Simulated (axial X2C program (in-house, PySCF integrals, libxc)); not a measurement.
**AtBr⁻ along the bond: HF, without spin–orbit coupling**

All values were computed with an in-house all-electron X2C program for linear molecules (integrals from PySCF). Spin-free means the one-electron spin-free X2C Hamiltonian. Basis: At dyall-av2z [11s13p10d5f], Br dyall-av2z [8s9p6d] (cores contracted in-house); Gaussian nuclei, density fitting, unrestricted open shells. Masses: At 209.987 u, Br 78.918 u.

State: M_S = 1/2, Λ = 0 (beyond evenly filled blocks: σα). Dipoles are positive if Br is the positive end and refer to the centre of mass.

Results along the bond:

```tsv
R (Å)	μ (D)	HOMO (eV)	LUMO (eV)	⟨S²⟩
2.812	-3.294	-3.27	4.30	0.763
2.941	-3.896	-3.75	4.04	0.764
3.038	-4.377	-4.07	3.83	0.765
3.135	-4.904	-4.35	3.62	0.765
3.232	-5.492	-4.58	3.42	0.765
3.345	-6.269	-4.53	3.19	0.765
3.458	-7.135	-4.40	2.99	0.764
3.604	-8.309	-4.28	2.75	0.763
3.781	-9.696	-4.19	2.51	0.760
4.040	-11.461	-4.11	2.21	0.758
```

The state is one determinant whose occupation by symmetry is held fixed; it was picked as the lowest of a PBE0 search that is not exhaustive. Spin–orbit coupling changes these values markedly for this molecule (Re by over 0.02 Å or De by over 0.25 eV), so the spin-free numbers are a model. The LUMO of an anion is an unbound level whose energy the basis sets.

Cost: the run behind this (2 atoms in its input) took 11 s of wall time on one thread of Arm Neoverse N1. The host was shared with other jobs, which can slow a run.
